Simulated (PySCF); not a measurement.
Al2(mu-F)2(H)4 (Al2F2H4), SMILES [F][AlH2].[F][AlH2] (of the two monomers; the molecule is their bridged dimer), neutral, multiplicity 1.

Coordinates come from a ωB97X-D3(BJ)/def2-SVP optimisation. The isomer is the one that the SMILES or the coordinates give; other isomers of the formula were not compared.

The numbers are results of PySCF with PBE/def2-TZVP, not measurements.

Symmetry labels are those of the subgroup D2h that the program uses (full group D2h).

Problem. List the valence orbital energies around the gap with their symmetry. (An estimate is asked for; the answer gives what the named calculation found.)

Solution. 
```tsv
orbital	symmetry	energy (eV)
HOMO−7	B3g	-12.48
HOMO−6	B3u	-11.66
HOMO−5	B1g	-10.86
HOMO−4	B2u	-10.72
HOMO−3	Ag	-9.40
HOMO−2	B1u	-8.81
HOMO−1	B2g	-7.47
HOMO	B3u	-7.31
LUMO	B2u	-1.54
LUMO+1	Ag	-0.58
LUMO+2	B3g	-0.57
LUMO+3	B1u	0.39
```
